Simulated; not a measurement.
Bond length: PBE against PBE0 for 8 species with Si–H bonds (Å; each level at its own relaxed geometries; where no basis is named, def2-TZVP; DFT functionals carry a dispersion term only where D3 is named).

```tsv
species	quantity	PBE	PBE0	PBE − PBE0
ClH5O2Si2 (SMILES O[Si](O)([SiH3])Cl), singlet	mean Si–H bond	1.495	1.486	+0.009
CH7FSi2 (SMILES FC[SiH2][SiH3]), singlet	mean Si–H bond	1.498	1.488	+0.009
CH6OSi2 (SMILES O=C([SiH3])[SiH3]), singlet	mean Si–H bond	1.496	1.486	+0.010
CH4Cl2Si (SMILES C[SiH](Cl)Cl), singlet	mean Si–H bond	1.487	1.477	+0.010
C2H3FSi2, F[SiH2]C1=[Si]=C1 (Cs), singlet	mean Si–H bond	1.492	1.482	+0.010
CH8Si3 (SMILES C1[SiH2][SiH2][SiH2]1), singlet	mean Si–H bond	1.499	1.489	+0.010
C3H6Si3, bonds 1 C–C, 3 C–H, 5 C–Si, 3 H–Si, 1 Si–Si (Cs), singlet	mean Si–H bond	1.498	1.488	+0.010
FH5OSi2 (SMILES O[SiH2][SiH2]F), singlet	mean Si–H bond	1.498	1.488	+0.010
```

Over these rows PBE lies above PBE0 in 8 and below it in 0. Mean signed difference +0.010 Å (median +0.010), mean absolute 0.010 Å. Range: +0.009 (ClH5O2Si2 (SMILES O[Si](O)([SiH3])Cl), singlet) to +0.010 (CH6OSi2 (SMILES O=C([SiH3])[SiH3]), singlet); nearest: ClH5O2Si2 (SMILES O[Si](O)([SiH3])Cl), singlet; CH7FSi2 (SMILES FC[SiH2][SiH3]), singlet.

PBE0 is itself an approximate functional, so these are differences between two approximations. How the rows were picked: each rests on the lowest structure that PBE0 found for a species, here main-group singlets alone whose bonds of this kind lie within 0.06 Å of each other, and only if it has the bonds drawn (isomer and cluster sets apart). 230 such values of this class stand on points that pass the checks (modes over 15 cm⁻¹, clear bonding, no singlet with degenerate open orbitals and, where defined, T1 under 0.022 for singlets or 0.03 for open shells and <S²> within 0.1 of the pure value); species with a large T1 in CCSD(T) are not taken. For 220 of them PBE reaches like points (same bonds, angles within 12°, torsions within 30°, angle sums at three-coordinate atoms within 8°) that pass too; the other 10 are left out, so the spread may be understated. These 8, one a species, are a random draw from those not tabulated elsewhere. Differences are taken before rounding.
